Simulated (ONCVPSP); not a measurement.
PBEsol ONCV dataset for Cr, scalar-relativistic all-electron reference.

```
Element                 : Cr
Generator               : ONCVPSP 4.0.1
Type                    : optimised norm-conserving Vanderbilt (ONCV)
Functional              : PBEsol
Relativity              : scalar-relativistic
Frozen core             : [Ar]
Valence charge          : 6
Reference configuration : 3d5.5 4s0.5
Partial waves           : 4s: rc 2.20 bohr, ncon 3, nbas 6, qcut 3.4 1/bohr, 2 projectors, debl 2.8 Ha; p scattering state at 0.17 Ha: rc 2.10 bohr, ncon 4, nbas 7, qcut 4.4 1/bohr, 2 projectors, debl 1.1 Ha; 3d: rc 1.30 bohr, ncon 4, nbas 9, qcut 13.8 1/bohr, 3 projectors, debl 1 Ha
Local potential         : polynomial inside 1.20 bohr (lpopt 1, dvloc0 0 Ha)
Core correction         : none
```

All-electron outer shells of the reference configuration (PBEsol, scalar-relativistic, ld1.x):

```json
{"shell": "3p", "level (eV)": "-44.05", "outermost node (bohr)": "0.33", "outermost maximum (bohr)": "0.80"}
{"shell": "4s", "level (eV)": "-3.71", "outermost node (bohr)": "1.12", "outermost maximum (bohr)": "2.81"}
{"shell": "3d", "level (eV)": "-1.94", "outermost node (bohr)": "–", "outermost maximum (bohr)": "0.85"}
```

**Question.** Does the generator finish with these settings?

**Answer.** Yes, a potential is produced and its reference levels are reproduced.

**Question.** Estimate the cutoffs (Ha) at which the residual kinetic energy of the hardest occupied pseudo-wave falls to 1 and 0.1 mHa per electron.

**Answer.** 59 Ha and 71 Ha.

**Question.** What does a ghost test show?

**Answer.** Ghosts flagged at negative energy: p at -36.0 eV; GHOST(+) flagged for s at 10.5 eV. A true bound ghost makes a file unfit for plane-wave use.

**Question.** Which valence shell sets the plane-wave cutoff?

**Answer.** 3d: 59 Ha for 1 mHa per electron, against 3 Ha for 4s.

Its largest configuration-test error is -8.5 meV (3d5 4s1). 3 of 4 tests not solved or not reliable.

Run time: the ONCVPSP run behind this took 10 s (wall time) on one thread (processor not recorded).
